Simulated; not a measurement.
Results of a calculation; reference values are marked as such.
Isoelectronic series with 70 electrons, each ion in its NIST ground configuration. Level of theory: Dirac Kohn-Sham, LDA (Slater exchange, Perdew-Wang correlation), spin-unpolarised, spherical densities, point nucleus; open shells are shared between the two j in proportion to 2j + 1 (a radial shooting solver on a logarithmic mesh with Libxc functionals). Total energies (hartree) and orbital eigenvalues (hartree):

ion,configuration,E (hartree),5d5/2,5d3/2,5p3/2
Es29+,[Xe] 4f14 5d2,-33642.1868,-30.34841,-31.05612,-35.55586
No32+,[Xe] 4f14 5d2,-36345.8514,-35.60692,-36.47399,-41.34398
Db35+,[Xe] 4f14 5d2,-39208.9173,-41.23884,-42.28884,-47.53168
Hs38+,[Xe] 4f14 5d2,-42245.5104,-47.24274,-48.50150,-54.12011

Time and hardware: 4 timed runs behind this took 0.15 to 0.16 s of wall time each, on one thread (processor not recorded).
